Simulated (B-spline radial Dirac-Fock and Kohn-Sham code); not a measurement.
Calculated with a radial atomic solver, using relaxed Dirac-Fock hole states (ΔSCF) with Breit and QED corrections and a finite nucleus. Correlation energy is missing from these numbers.

**Question.** Identify the element and charge state from the binding energies below (tabulated ground configuration; the least bound level is included).

```tsv
level	binding energy (eV)
1s	155605.2
3s	10515.8
3d3/2	7760.5
4s	4534.8
4p1/2	4326.6
4d3/2	3497.0
4f	3018.6
```

**Answer.** Lr⁵³⁺: Z = 103 with 50 electrons, [Kr] 4d10 4f4. The hydrogen-like estimate √(E/Ry) = 106.9 for the K level lies 3.9 above Z (screening lowers it, relativity raises it); the outermost level, at 3018.6 eV, fixes the charge.
